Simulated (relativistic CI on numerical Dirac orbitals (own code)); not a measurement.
**Line list: Electric-dipole lines, Bh LXXXI**

Calculated at this level of theory: Dirac-Coulomb-Breit CI, orbitals from a KLI potential per configuration, model QED, unscaled Slater integrals (own radial code, finite nucleus).

Configuration list (outside the closed core [Ne]): 3s2 3p6 3d9, 3s2 3p5 3d10, 3s 3p6 3d10, 3s2 3p6 3d8 4s, 3s2 3p6 3d8 4p, 3s2 3p6 3d8 4d, 3s2 3p4 3d10 4s, 3s2 3p5 3d9 4s, 3s2 3p6 3d8 4f, 3s2 3p4 3d10 4p, 3s2 3p6 3d7 4s2, 3s2 3p5 3d9 4p, 3s2 3p4 3d10 4d, 3s2 3p6 3d7 4s 4p, 3s 3p5 3d10 4s, 3s2 3p5 3d9 4d, 3s2 3p6 3d7 4s 4d, 3s2 3p6 3d8 5s, 3s2 3p6 3d7 4p2, 3s2 3p5 3d8 4s2, 3s2 3p5 3d9 4f, 3s 3p5 3d10 4p, 3s2 3p6 3d8 5p, 3s 3p6 3d9 4s, 3s2 3p6 3d7 4p 4d, 3s2 3p6 3d8 5d, 3s2 3p5 3d8 4s 4p, 3s 3p5 3d10 4d, 3s2 3p6 3d8 5f, 3s2 3p6 3d8 5g, 3s2 3p6 3d7 4d2, 3s2 3p5 3d8 4s 4d, 3s 3p6 3d9 4p, 3p6 3d10 4s, 3s2 3p5 3d8 4p2, 3s2 3p4 3d9 4s2. Levels of other configurations are missing.

| λ vac (nm) | Lower | Upper | A (s⁻¹) | log gf | S velocity/length |
| --- | --- | --- | --- | --- | --- |
| 0.20254 | 3s2 3p6 3d9 2D_5/2 [1] | 3s2 3p5 3d9 4d 2F°_7/2 [297] | 3.15e+14 | 0.19 | 0.97 |
| 0.20260 | 3s2 3p6 3d9 2D_5/2 [1] | 3s2 3p5 3d9 4d 2D°_5/2 [296] | 3.53e+14 | 0.12 | 1.00 |
| 0.20290 | 3s2 3p6 3d9 2D_3/2 [2] | 3s2 3p5 3d9 4d 2D°_3/2 [376] | 5.80e+14 | 0.16 | 0.98 |
| 0.20296 | 3s2 3p6 3d9 2D_3/2 [2] | 3s2 3p5 3d9 4d 2F°_5/2 [375] | 5.02e+14 | 0.27 | 0.98 |
| 0.20411 | 3s2 3p6 3d9 2D_5/2 [1] | 3s2 3p5 3d9 4d 2D°_5/2 [270] | 3.39e+14 | 0.10 | 0.96 |
| 0.21434 | 3s2 3p6 3d9 2D_3/2 [2] | 3s2 3p6 3d8 4f 2F°_5/2 [311] | 8.47e+14 | 0.54 | 0.97 |
| 0.21478 | 3s2 3p6 3d9 2D_5/2 [1] | 3s2 3p6 3d8 4f 2F°_5/2 [226] | 3.25e+14 | 0.13 | 0.96 |
| 0.21483 | 3s2 3p6 3d9 2D_5/2 [1] | 3s2 3p6 3d8 4f 2D°_5/2 [224] | 1.53e+15 | 0.80 | 0.96 |
| 0.21490 | 3s2 3p6 3d9 2D_5/2 [1] | 3s2 3p6 3d8 4f 2F°_7/2 [221] | 1.81e+15 | 1.00 | 0.97 |
| 0.21507 | 3s2 3p6 3d9 2D_5/2 [1] | 3s2 3p6 3d8 4f 2P°_3/2 [216] | 1.72e+15 | 0.68 | 0.96 |
| 0.21521 | 3s2 3p6 3d9 2D_3/2 [2] | 3s2 3p6 3d8 4f 2D°_3/2 [304] | 1.47e+15 | 0.61 | 0.96 |
| 0.21524 | 3s2 3p6 3d9 2D_3/2 [2] | 3s2 3p6 3d8 4f 2F°_5/2 [303] | 9.75e+14 | 0.61 | 0.97 |
| 0.22772 | 3s2 3p6 3d9 2D_5/2 [1] | 3s2 3p6 3d8 4f 2F°_7/2 [153] | 7.91e+14 | 0.69 | 0.97 |
| 0.22772 | 3s2 3p6 3d9 2D_3/2 [2] | 3s2 3p6 3d8 4f 2P°_1/2 [244] | 2.16e+15 | 0.53 | 0.96 |
| 0.22777 | 3s2 3p6 3d9 2D_3/2 [2] | 3s2 3p6 3d8 4f 2D°_3/2 [243] | 1.88e+15 | 0.77 | 0.95 |
| 0.22790 | 3s2 3p6 3d9 2D_3/2 [2] | 3s2 3p6 3d8 4f 2F°_5/2 [242] | 1.71e+15 | 0.90 | 0.97 |
| 0.22823 | 3s2 3p5 3d10 2P°_3/2 [3] | 3s2 3p5 3d9 4f 2D_5/2 [367] | 1.48e+15 | 0.84 | 0.95 |
| 0.22835 | 3s2 3p6 3d9 2D_5/2 [1] | 3s2 3p6 3d8 4f 2F°_7/2 [152] | 8.97e+14 | 0.75 | 0.97 |
| 0.22837 | 3s2 3p6 3d9 2D_5/2 [1] | 3s2 3p6 3d8 4f 2D°_5/2 [151] | 1.45e+15 | 0.83 | 0.96 |
| 0.22850 | 3s2 3p5 3d10 2P°_3/2 [3] | 3s2 3p5 3d9 4f 2P_3/2 [366] | 1.49e+15 | 0.67 | 0.97 |
| 0.22909 | 3s2 3p5 3d10 2P°_3/2 [3] | 3s2 3p5 3d9 4f 2P_1/2 [362] | 1.46e+15 | 0.36 | 0.96 |
| 0.22932 | 3s2 3p6 3d9 2D_5/2 [1] | 3s2 3p6 3d8 4f 2P°_3/2 [149] | 5.47e+14 | 0.24 | 0.96 |
| 1.1710 | 3s2 3p6 3d8 4p 4D°_7/2 [11] | 3s2 3p5 3d9 4p 4P_5/2 [68] | 2.89e+13 | 0.55 | 0.94 |
| 1.1902 | 3s2 3p6 3d8 4s 2F_7/2 [7] | 3s2 3p5 3d9 4s 2D°_5/2 [52] | 1.91e+13 | 0.39 | 0.93 |
| 1.1934 | 3s2 3p6 3d8 4s 4F_9/2 [6] | 3s2 3p5 3d9 4s 4D°_7/2 [51] | 1.35e+13 | 0.36 | 0.92 |
| 1.2117 | 3s2 3p6 3d8 4p 2G°_9/2 [12] | 3s2 3p6 3d8 4d 2H_11/2 [61] | 1.80e+13 | 0.68 | 1.05 |
| 1.2881 | 3s2 3p6 3d8 4s 2D_5/2 [8] | 3s2 3p6 3d8 4p 2F°_7/2 [44] | 1.35e+13 | 0.43 | 1.02 |
| 1.2931 | 3s2 3p6 3d8 4s 4F_7/2 [16] | 3s2 3p6 3d8 4p 4G°_9/2 [74] | 1.58e+13 | 0.60 | 1.03 |
| 1.2940 | 3s2 3p6 3d8 4s 4F_9/2 [6] | 3s2 3p6 3d8 4p 4G°_11/2 [35] | 1.57e+13 | 0.68 | 1.03 |
| 1.2972 | 3s2 3p6 3d8 4s 2G_9/2 [20] | 3s2 3p6 3d8 4p 2H°_11/2 [85] | 1.57e+13 | 0.68 | 1.04 |

Terms are leading LS components. Brackets give the number of a level in order of energy, since labels repeat. The list gives strong lines, with weight on those to low levels, among the lowest 400 of 5304 levels, so that lines to higher ones, which can be the strongest, are missing. Levels whose partners in the same complex of configurations lie outside the list can be far off, and so can their lines. Rates are taken at the computed energies, electric ones in the length gauge. A velocity-to-length ratio far from 1 marks an uncertain rate.

At this charge energies of transitions that change n are usually good to better than 1 %, and those within a shell (Δn = 0) to a few per cent.

LS names give the leading component of a level, which can be under half, so a name can repeat, a term be missing and a line seem to break the LS rules.

The run behind this took 4 s of wall time on one thread (processor not recorded).
